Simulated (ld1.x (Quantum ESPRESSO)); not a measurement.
**Pseudopotential generation for radium: ultrasoft, PBE, scalar-relativistic.**

Ra, ultrasoft, made with ld1.x (Quantum ESPRESSO) 7.5 (PBE, scalar-relativistic). Core [Xe] 4f14 5d10, reference 6s2 6p6 6d0 7s1 7p1. Waves: 6s (bound): rcut 2.35, rcutus 3.20 bohr; 7s (bound): rcut 2.35, rcutus 3.20 bohr; 6p (bound): rcut 3.10, rcutus 4.15 bohr; 7p (bound): rcut 3.10, rcutus 4.15 bohr; 6d (bound, empty): rcut 3.45, rcutus 4.80 bohr; 6d channel at 3.6 Ry: rcut 3.45, rcutus 4.80 bohr; 5f channel at -0.1 Ry: rcut 3.25, rcutus 4.55 bohr; 5f channel at 2.35 Ry: rcut 3.25, rcutus 4.55 bohr. Local part: all-electron potential smoothed inside 3.60 bohr (lloc = -2). Core correction: Bessel-smoothed model core inside 3.25 bohr. Augmentation charge: PSQ, inside the norm-conserving radii.

* Cutoffs needed: 8 Ry and 10 Ry (the cutoffs (Ry, on a coarse ladder) from which the occupation-weighted sum of valence levels, in a spherical-Bessel basis at the reference potential, stays within 10 and 1 mRy of its value at 400 Ry)
* Ghost test: no extra level below or beside the all-electron valence levels (s, p, d, f tested) (spherical-Bessel basis up to 400 Ry, 20 bohr box)
* Configuration tests: test run stopped at test 1 of 7 (negative rho)
* Lowest eigenvalue of the overlap operator: 0.09 (p channel)
* Density cutoff estimated by the generator: 79 Ry

The run behind this needed 2.7 s of wall time on one thread (processor not recorded).
